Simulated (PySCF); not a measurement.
**Ionisation energy of Es(61+) by level of theory**

Es(61+) [Kr] 4d2 (3F) → Es(62+) [Kr] 4d1 (2D), as a difference of total energies. Calculation: PySCF 2.14, in an even-tempered Gaussian basis (18 s from 9.8 bohr⁻², ratio 2.5; 14 p from 13 bohr⁻², ratio 2.5; 8 d from 13 bohr⁻², ratio 2.5; 4 f from 52 bohr⁻², ratio 2.7; 3 g from 77 bohr⁻², ratio 2.7); scalar relativity by spin-free X2C-1e. Correlated levels: outer shells: [Ar] 3d10 frozen; virtual orbitals above 40 to 60 times the deepest correlated orbital energy dropped. The calculations carry no spin-orbit coupling.

| method | ionisation energy (eV) |
| --- | --- |
| UHF | 3990.4 |
| LDA | 3991.7 |
| PBE | 3992.2 |
| PBE0 | 3992.2 |
| r2SCAN | 3992.0 |
| MP2 (outer shells) | 3990.0 |
| SCS-MP2 (outer shells) | 3990.0 |

Spin-orbit coupling is strong in these open shells (close to jj coupling). The scalar numbers leave it out and a first-order estimate fails, so it can dominate the gap to the real levels.

Breit and QED terms and the two-electron picture change are absent.

For comparison: 4038 ± 12 eV (theoretical estimate listed by NIST; NIST Atomic Spectra Database, ionization energies).
